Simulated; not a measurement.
Reactions of `C/C=C/CC`.

Calculated with an electronic-structure code (gas phase, PBE0-D4/def2-TZVP geometries, no zero-point term in ΔE). CCSD(T)/CBS is the MP2 limit (def2-TZVPP, def2-QZVPP) plus CCSD(T) − MP2 in def2-TZVPP, frozen cores. This one scheme is used for every species. Double bonds are as drawn, so ΔE can hold a change between cis and trans. DFT in def2-TZVPP. B3LYP here is the variant with VWN-RPA as its local correlation; programs differ in this. Triplets are unrestricted, without spin–orbit coupling. For Br outer-core shells are correlated without core-valence functions, which leaves a few kJ/mol of doubt a bond. Scalar relativity is left out up to krypton. One conformer a species, not always the lowest.

```tsv
reaction	B2PLYP (eV)	B3LYP-D4 (eV)	r2SCAN-D4 (eV)	PBE0-D4 (eV)
`C/C=C/CC` → `C1CCCC1`	-0.43	-0.39	-0.53	-0.65
`C/C=C/CC` + `C=C(N)O` → `C=C(O)NC` + `C/C=C/C`	0.22	0.20	0.22	0.22
`C/C=C/CC` → `C=CCC` + `[CH2]` (triplet)	4.52	4.54	4.40	4.61
`C/C=C/CC` + H₂ → `C/C=C/C` + CH₄	-0.78	-0.75	-0.74	-0.73
`C/C=C/CC` + HBr → `C/C=C/Br` + `CC`	0.15	0.16	0.16	0.18
`C/C=C/CC` → `CC=C(C)C`	-0.08	-0.10	-0.11	-0.11
`C/C=C/CC` → `C=CCCC`	0.11	0.12	0.13	0.13
```

(1) Give the CCSD(T)/CBS values in the same order. (An estimate is asked.)

Largest T1 diagnostic: 0.012, for `C=C(N)O`.

Results:

(1) Computed: -0.54, 0.24, 4.61, -0.70, 0.20, -0.09, 0.09 eV.

Wall times of runs on species here (2 to 15 atoms): PBE0-D4/def2-TZVPP single point (14 runs), 0.05 to 15 s each; PBE0-D4/def2-TZVP vibrational analysis (12 runs), 0.15 s to 3.7 min each. They ran on 2 to 4 threads of various AMD EPYC, Arm Neoverse and Intel Xeon processors (where recorded). Some hosts were shared, and the program was a development build.
